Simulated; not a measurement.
## A barrier at the coupled-cluster level

Start structure (C₂H₉ClSi, closed shell), relaxed at PBE0-D4/def2-TZVP:

```
atom    x (Å)    y (Å)    z (Å)
 Si1   0.4023  -0.7243   0.1989
  C2   0.8159   0.7738   1.2343
  H3  -0.9159  -1.2790   0.6589
  H4   1.3997  -1.8070   0.4248
  C5   0.2787  -0.3162  -1.6192
  H6  -2.3297  -0.1058   0.4873
 Cl7  -3.1215   0.8859   0.2631
  H8   0.8674   0.5180   2.2949
  H9   1.7823   1.1909   0.9402
 H10   0.0584   1.5513   1.1083
 H11   1.2294   0.0727  -1.9925
 H12  -0.4894   0.4413  -1.7935
 H13   0.0226  -1.2014  -2.2055
```

The step: C₂H₈Si (C[SiH2]C) + HCl → CH₅ClSi ([CH3][SiH2][Cl]) + CH₄; bonds formed: Si1–Cl7, C2–H6; bonds broken: Si1–C2, H6–Cl7. Computed with an electronic-structure code (basis: def2-TZVPP and def2-QZVPP); correlated methods freeze the cores. Extrapolation: Hartree–Fock as exp(−7.88 √X), correlation as X^−2.97. Energies below are by CCSD(T) at an estimated basis limit (MP2 extrapolated from triple and quadruple zeta, plus CCSD(T) − MP2 in triple zeta).

(1) What are the electronic barrier and the energy of the step, from the start structure to the end structure? (Judge from chemistry; the value comes from the calculation.)

T1 diagnostic: at most 0.011.

Answers

(1) The calculation gives: Barrier 1.758 eV; step energy -1.081 eV (downhill); reverse barrier, their difference, 2.839 eV. Barrier and step energy count from the start structure, the reverse barrier from the end structure.

The saddle point: One imaginary mode of 505i cm⁻¹.
| pair | start (Å) | saddle (Å) | end (Å) |
| --- | --- | --- | --- |
| Si1–Cl7 | 3.87 | 2.63 | 2.06 |
| C2–H6 | 3.35 | 1.24 | 1.09 |
| Si1–C2 | 1.87 | 2.15 | 4.05 |
| H6–Cl7 | 1.29 | 1.77 | 3.22 |

Zero-point energy (harmonic, PBE0-D4): ZPE is 2.678 eV at the start and 2.691 eV at the saddle, so the barrier goes from 1.758 to 1.771 eV.

Labels in which every atom is bracketed show which atoms are joined, not bond orders.

For scale, one of the runs: CCSD(T)/def2-TZVPP, 272 basis functions, launched by `dft run in.yaml --threads 8 --pin off --events-out ev --progress --plain --max-ram 19148MiB`. Time: 86 s of wall clock on 8 CPU threads of an Arm Neoverse V2; the host was shared. Peak host memory: 6.9 GiB.
